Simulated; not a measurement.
Co4+, 23 electrons, occupied as [Ar] 3d5.

Method: scalar-relativistic Kohn-Sham, PBE, spin-polarised, spherical densities, finite nucleus; open shells are filled with parallel spins first; Fermi nuclear charge, rms radius 3.7875 fm; computed with a radial shooting solver on a logarithmic mesh with Libxc functionals.

Energy parts (Ry):
part                       energy
total                 -2778.25839
kinetic                2814.47916
electron-nucleus      -6552.45059
Hartree                1075.46306
exchange-correlation   -115.75001

Orbitals (lengths in bohr, moments of r in powers of bohr; r(90%) holds 90 % of the orbital's charge):
| orbital | occ. | eigenvalue (Ry) | r(90%) | <r^2> | <1/r> |
|---|---|---|---|---|---|
| 1s up | 1 | -562.6043 | 0.100 | 0.004247 | 27.03 |
| 1s down | 1 | -562.6054 | 0.100 | 0.004247 | 27.03 |
| 2s up | 1 | -70.77504 | 0.396 | 0.07719 | 5.808 |
| 2s down | 1 | -70.54327 | 0.395 | 0.07683 | 5.821 |
| 2p up | 3 | -61.25696 | 0.369 | 0.06233 | 5.699 |
| 2p down | 3 | -61.08214 | 0.368 | 0.06195 | 5.711 |
| 3s up | 1 | -12.13018 | 1.13 | 0.6622 | 1.869 |
| 3s down | 1 | -11.64078 | 1.14 | 0.6701 | 1.855 |
| 3p up | 3 | -9.38785 | 1.21 | 0.7292 | 1.739 |
| 3p down | 3 | -8.90751 | 1.22 | 0.7433 | 1.722 |
| 3d up | 5 | -5.01892 | 1.43 | 0.9335 | 1.463 |
| 3d down | 0 | -4.55253 | 1.49 | 0.9998 | 1.431 |

The highest occupied level is 3d up at -68.286 eV. Summed over all electrons, <r^2> = 10.95 bohr^2, which gives a Langevin (diamagnetic) susceptibility term of -8.67 x 10^-6 cm^3/mol. For comparison, the ionisation energy in NIST's Atomic Spectra Database is 79.5 eV (semi-empirical). In exact Kohn-Sham theory the highest level is minus the ionisation energy, but local and semilocal functionals leave it too shallow, through self-interaction and a potential that decays too fast; potentials with the right tail come closer. The electron density at the nucleus is 1.737e+04 e/bohr^3 (large components only). The density falls to 0.001 e/bohr^3 at r = 2.47 bohr.

The run behind this took 0.13 s on one thread (processor not recorded).
